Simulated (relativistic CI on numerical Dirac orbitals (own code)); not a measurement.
# Line list: Electric-dipole lines, Es75+

Calculated at this level of theory: Dirac-Coulomb-Breit CI, separate exchange-only KLI orbitals for each configuration, a model potential for QED, unscaled Slater integrals (own radial code, finite nucleus).

CI space (outside the closed core [Ne]): 3s2 3p6 3d6, 3s2 3p5 3d7, 3s2 3p4 3d8, 3s 3p6 3d7, 3p6 3d8, 3s 3p5 3d8, 3s2 3p6 3d5 4s, 3s2 3p6 3d5 4p, 3s2 3p4 3d7 4s, 3s2 3p6 3d5 4d, 3s2 3p5 3d6 4s, 3s2 3p4 3d7 4p, 3s2 3p6 3d5 4f, 3s2 3p4 3d7 4d, 3s2 3p5 3d6 4p, 3s2 3p6 3d4 4s2, 3s 3p5 3d7 4s, 3s2 3p5 3d6 4d, 3s 3p6 3d6 4s, 3s2 3p6 3d5 5s, 3s2 3p5 3d5 4s2, 3p6 3d7 4s, 3p6 3d7 4d, 3s 3p6 3d5 4s2. Levels of other configurations are missing.

```csv
λ vac (Å),Lower,Upper,A (s⁻¹),E lower (eV),E upper (eV)
6.3338,3s2 3p6 3d6 1I_6 [21],3s2 3p5 3d7 3G°_5 [169],4.44e+13,558.83,2516.32
6.3843,3s2 3p5 3d7 3I°_7 [52],3s2 3p4 3d8 3H_6 [213],6.14e+13,1050.82,2992.84
6.3937,3s2 3p6 3d6 3H_6 [7],3s2 3p5 3d7 3G°_5 [151],4.30e+13,277.47,2216.62
6.3973,3s2 3p6 3d6 3G_5 [8],3s2 3p5 3d7 3G°_5 [151],1.90e+13,278.54,2216.62
6.4097,3s2 3p6 3d6 5D_4 [4],3s2 3p5 3d7 3F°_4 [149],2.08e+13,268.14,2202.45
6.4113,3s2 3p6 3d6 5D_3 [5],3s2 3p5 3d7 3F°_4 [149],1.73e+13,268.60,2202.45
6.4123,3s2 3p6 3d6 1G_4 [12],3s2 3p5 3d7 3F°_3 [156],4.09e+13,314.04,2247.57
6.4444,3s2 3p6 3d6 3G_5 [8],3s2 3p5 3d7 3F°_4 [149],1.71e+13,278.54,2202.45
6.4737,3s2 3p6 3d6 1I_6 [21],3s2 3p5 3d7 3I°_6 [164],2.39e+13,558.83,2474.04
6.8533,3s2 3p5 3d7 5G°_6 [30],3s 3p6 3d7 5F_5 [174],4.35e+13,747.50,2556.63
14.883,3s2 3p6 3d6 3F_4 [1],3s2 3p5 3d7 3D°_3 [40],6.78e+12,0.00,833.06
14.894,3s2 3p6 3d6 5D_4 [4],3s2 3p5 3d7 3G°_3 [66],3.41e+12,268.14,1100.59
14.921,3s2 3p6 3d6 3G_5 [8],3s2 3p5 3d7 3F°_4 [70],5.94e+12,278.54,1109.50
14.925,3s2 3p6 3d6 3H_6 [7],3s2 3p5 3d7 3G°_5 [69],5.97e+12,277.47,1108.18
15.182,3s2 3p6 3d6 1I_6 [21],3s2 3p5 3d7 1H°_5 [95],5.54e+12,558.83,1375.48
15.232,3s2 3p6 3d6 3F_4 [1],3s2 3p5 3d7 3F°_4 [37],5.47e+12,0.00,813.99
15.522,3s2 3p6 3d6 5D_3 [5],3s2 3p5 3d7 3D°_3 [57],3.40e+12,268.60,1067.37
15.590,3s2 3p6 3d6 3H_6 [7],3s2 3p5 3d7 3H°_6 [61],3.37e+12,277.47,1072.76
15.617,3s2 3p6 3d6 5D_4 [4],3s2 3p5 3d7 3F°_4 [55],2.21e+12,268.14,1062.04
15.637,3s2 3p6 3d6 3P_2 [2],3s2 3p5 3d7 3P°_2 [36],3.00e+12,12.95,805.86
```

Terms are leading LS components. Brackets give the number of a level in order of energy, since labels repeat. The list gives strong lines, with weight on those to low levels, without lines whose two gauges differ by over a factor of 2.5, among the lowest 400 of 9930 levels, so that lines to higher ones, which can be the strongest, are missing. Levels whose partners in the same complex of configurations lie outside the list can be far off, and so can their lines. Rates are taken at the computed energies, electric ones in the length gauge.

At this charge energies of transitions that change n are usually good to better than 1 %, and those within a shell (Δn = 0) to a few per cent.

LS names give the leading component of a level, which can be under half, so a name can repeat, a term be missing and a line seem to break the LS rules.

Run time: the run behind this took 17 s (wall time) on one thread (processor not recorded).
